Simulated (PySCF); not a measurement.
## A series of derivatives of C[SiH2]COC1CC1

Parent skeleton `[CH3:1][SiH2:2][CH2:3][O:4][CH:5]1[CH2:6][CH2:7]1`; one hydrogen on atom 3 is replaced by X. Hydrogens on one atom are averaged.

Level of theory: GFN2-xTB structure, NMR shieldings at PBE0/pcSseg-1/GIAO, in PySCF 2.14.0 with density-fitted response routines (non-relativistic Hamiltonian, in vacuum, fast rotation and ring inversion assumed for equivalent nuclei, single conformer).

Scale: TMS for ¹³C (186.93 ppm) and ²⁹Si (349.16 ppm) and ¹H (31.72 ppm); ¹⁷O (336.08 ppm) against H2O (reference shieldings calculated alike).

Parent (X = H): C1 -8.6, Si2 -45.2, C3 62.8, O4 39.7, C5 59.9, C6 7.4, C7 7.4, H(C1) 0.13, H(Si2) 4.14 ppm. Effects are Δδ = δ(X) − δ(H), positive for deshielding.

Q: Order these by the shift of Si2, most shielded first.
A. X = OCH3
B. X = CH2CN
C. X = CONH2
D. X = CH2F

A: D (-2.3 ppm), A (+3.2 ppm), B (+7.9 ppm), C (+12.2 ppm).

Unscaled 17O shifts of doubly bonded oxygen tend to come out too high, by tens of ppm or more. Experimental scales use liquid or dissolved standards, which lie at an offset from isolated H2O (liquid H2O: subtract about 36 ppm).

Time and hardware: 6 timed runs behind this (PBE0/pcSseg-1 NMR shielding; inputs of 19 to 24 atoms) took 49 s to 1.8 min of wall time each (median 98 s), on one thread of Arm Neoverse N1. The hosts were shared with other jobs, which can slow a run.
